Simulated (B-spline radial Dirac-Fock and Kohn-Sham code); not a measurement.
## Ionisation of each subshell: Ac¹⁸⁺

System: actinium as Ac¹⁸⁺, [Xe] 4f14 5d3; nuclear rms radius 5.6697 fm (A = 227).

The run's input, task.json:

```json
{"items": [{
  "Z": 89,
  "q": 18,
  "cfg": [[1, 0, 2], [2, 0, 2], [2, 1, 6], [3, 0, 2], [3, 1, 6], [3, 2, 10], [4, 0, 2], [4, 1, 6], [4, 2, 10], [4, 3, 14], [5, 0, 2], [5, 1, 6], [5, 2, 3]],
  "A": 227,
  "rrms": 5.6697,
  "do": ["binding"]
}]}
```

Command: `python xray_run.py task.json out`

Method: Dirac-Fock (average of configuration) total-energy differences with a finite nucleus, the Breit interaction including its frequency dependence, and self-energy and vacuum-polarisation corrections. Computed with a radial finite-basis atomic code. Electron correlation is not included. Energies are counted from the vacuum level.

All terms are in eV, carry their sign (relaxation lowers the binding energy) and add up to the binding energy; ⟨r⟩ is the mean radius of the orbital in the initial state.

```
subshell  −ε (Koopmans)  relaxation    Gaunt  retardation  self-energy  vacuum polarisation  binding energy  ⟨r⟩ (bohr)
       K       107890.0      -91.89  -473.32        45.47      -298.77                71.17        107142.7       0.014
      L1        20381.4      -51.47   -56.53         4.32       -47.75                10.90         20240.8       0.059
      L2        19616.9      -56.98   -95.60         9.38        -3.42                 1.11         19471.4       0.048
      L3        16362.4      -51.59   -61.66        14.37        -4.29                -0.34         16258.9       0.058
      M1         5435.1      -25.55   -11.09         0.84       -11.21                 2.53          5390.6       0.154
      M2         5089.7      -27.01   -18.84         1.55        -1.08                 0.28          5044.6       0.145
      M3         4337.7      -24.11   -11.74         2.89        -1.12                -0.10          4303.5       0.163
      M4         3788.4      -27.56    -8.48         0.83         0.73                -0.11          3753.8       0.141
      M5         3634.4      -26.59    -5.95         0.90         0.34                -0.11          3603.0       0.146
      N1         1661.1       -7.91    -2.60         0.21        -2.95                 0.67          1648.5       0.337
      N2         1505.8       -8.03    -4.44         0.36        -0.23                 0.07          1493.5       0.336
      N3         1309.8       -6.64    -2.54         0.70        -0.24                -0.03          1301.0       0.370
      N4         1059.3       -6.91    -1.46         0.13         0.21                -0.03          1051.2       0.368
      N5         1022.5       -6.50    -0.87         0.15         0.12                -0.03          1015.4       0.379
      N6          694.5       -7.09    -0.02        -0.06         0.18                -0.03           687.5       0.370
      N7          685.3       -6.87     0.25        -0.06         0.15                -0.02           678.7       0.375
      O1          625.3       -1.09    -0.67         0.05        -0.77                 0.17           623.0       0.694
      O2          559.8       -1.06    -1.07         0.09        -0.05                 0.02           557.7       0.717
      O3          510.0       -0.82    -0.61         0.18        -0.05                -0.01           508.7       0.777
    O4,5          412.0       -0.62    -0.21         0.03         0.05                -0.01           411.3       0.857
```

For the deepest level, K (1s), the Breit terms make up -0.399 % of the binding energy, QED -0.212 % and orbital relaxation -0.086 %.

Spin-orbit splittings: 2p 3212.4 eV, 3p 741.1 eV, 3d 150.8 eV, 4p 192.5 eV, 4d 35.83 eV, 4f 8.76 eV, 5p 48.99 eV.

Going to the tabulated ground configuration of the next ion removes an electron from O4,5 (5d), computed at 411.3 eV. NIST lists 416 ± 3 eV as the ionisation energy of this species (theoretical), +4.75 eV from the computed value. Where a p, d or f shell is open in either ion the computed value averages over both j values and all terms, while the table refers to the lowest levels; that difference holds spin-orbit splitting (largest in heavy or highly charged ions), term energies where several electrons share open shells, and correlation, and it can reach 10 % or more.
